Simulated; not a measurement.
A set of 12 reactions (ligand exchange), with CCSD(T)/CBS values in kJ/mol:

```csv
reaction,ΔE
`B[SiH2][SiH2]O` + `OBF` → `B[SiH2]OBF` + `O[SiH3]`,-80.3
`[SiH3][SiH]1O[CH2][AlH]1` + `NC(=O)S` → `O=C(S)N[SiH3]` + `[CH2]1O[SiH2][AlH]1`,-49.3
`BC[SiH](O)F` + HI → `BI` + `C[SiH](O)F`,-58.4
`[GeH3][NH]C1=C[SiH2]1` + `C=CN[SiH2]Cl` → `C=C[N]([GeH3])[SiH2]Cl` + `NC1=C[SiH2]1`,-1.4
`O[SiH2]O[Si](F)(Cl)Cl` + `CN[SiH2]O` → `CN([SiH2]O)[SiH2]O` + `O[Si](F)(Cl)Cl`,60.8
`C[N](C)[AlH][Cl]` + `CC(C)N` → `CC(C)[NH][AlH][Cl]` + `CNC`,-0.1
`[SiH3][SiH2][GaH2]` + `C/N=C\N` → `C/N=C/N[SiH3]` + `[SiH3][GaH2]`,-51.0
`B[NH][GeH3]` + `O[Si](F)(Cl)Cl` → `F[Si](Cl)(Cl)[O][GeH3]` + `BN`,-45.8
`CC#C[S][GeH3]` + `NCS` → `SC[NH][GeH3]` + `CC#CS`,38.0
`C[SiH](F)N=C=O` + `N[SiH2]F` → `C[SiH](F)N[SiH2]F` + `N=C=O`,29.7
`CSBO` + CH₃OH → `COBO` + CH₃SH,-66.9
`B[SiH](Cl)[SnH3]` + `[OH][Al]([OH])[F]` → `B[O][Al]([OH])[F]` + `Cl[SiH2][SnH3]`,-147.9
```

Computed with an electronic-structure code on PBE0-D4/def2-TZVP structures; ΔE is electronic, products minus reactants. CCSD(T)/CBS is the MP2 limit (def2-TZVPP, def2-QZVPP) plus CCSD(T) − MP2 in def2-TZVPP, frozen cores. This one scheme is used for every species. Double bonds are as drawn, so ΔE can hold a change between cis and trans. Functionals use def2-TZVPP. B3LYP here is the variant with VWN-RPA as its local correlation; programs differ in this. def2 core potentials past Kr. For Ga, Ge, I, Sn outer-core shells are correlated without core-valence functions, which leaves a few kJ/mol of doubt a bond. Scalar relativity is left out up to krypton. Each species was taken in one conformer, which may not be the lowest.

Problem. Give the mean, mean absolute and largest difference (level minus CCSD(T)/CBS, kJ/mol) for: PBE-D4, PBE0-D4, B3LYP-D4, ωB97M-V, r2SCAN, PBE0, SCS-MP2/def2-TZVPP, CCSD/def2-TZVPP, CCSD(T)/def2-TZVPP, HF/def2-QZVPP, MP2/def2-QZVPP, SCS-MP2/def2-QZVPP, HF/CBS(def2), CCSD/CBS(def2). (An estimate is asked.)

Solution. The calculation gave: 
| level | mean | mean absolute | largest |
| --- | --- | --- | --- |
| PBE-D4 | 9.7 | 11.3 | 31.7 |
| PBE0-D4 | 6.6 | 7.4 | 20.7 |
| B3LYP-D4 | 0.1 | 3.6 | -9.8 |
| ωB97M-V | -0.7 | 2.6 | 8.8 |
| r2SCAN | 4.1 | 4.7 | 11.0 |
| PBE0 | 6.9 | 7.3 | 18.8 |
| SCS-MP2/def2-TZVPP | -4.0 | 5.4 | -13.3 |
| CCSD/def2-TZVPP | -2.1 | 3.9 | -16.0 |
| CCSD(T)/def2-TZVPP | -0.7 | 1.2 | -2.9 |
| HF/def2-QZVPP | -11.5 | 21.1 | -87.5 |
| MP2/def2-QZVPP | -1.4 | 3.4 | -7.6 |
| SCS-MP2/def2-QZVPP | -3.8 | 5.5 | -14.0 |
| HF/CBS(def2) | -11.5 | 21.2 | -87.7 |
| CCSD/CBS(def2) | -1.4 | 3.1 | -13.2 |

The largest T1 diagnostic in the set is 0.018, for `N=C=O` (customary mark 0.02).

CCSD(T)/CBS is a level of theory with its own doubt, and the functionals carry their triple-zeta basis error, so these figures describe this set and don't rank the functionals.

Wall times of runs on species here (2 to 15 atoms): PBE-D4/def2-TZVPP single point (47 runs), 0.4 to 23 s each on 2 to 4 threads, plus one NVIDIA H100 GPU for 6 of the runs; B97M-V/def2-TZVPP single point (38 runs), 0.9 to 17 s each on 2 to 4 threads, plus one NVIDIA H100 GPU for 2 of the runs; CCSD(T)/def2-QZVPP single point (8 runs), 2.6 to 87 s each on 2 to 4 threads, plus one NVIDIA H100 GPU for one of the runs; PBE0-D4/def2-TZVP vibrational analysis (38 runs), 3.6 s to 4 min each on 2 to 4 threads, plus one NVIDIA H100 GPU for 2 of the runs. They ran on various AMD EPYC, Arm Neoverse and Intel Xeon processors (where recorded). Some hosts and some GPUs were shared with other jobs. The program was a development build.
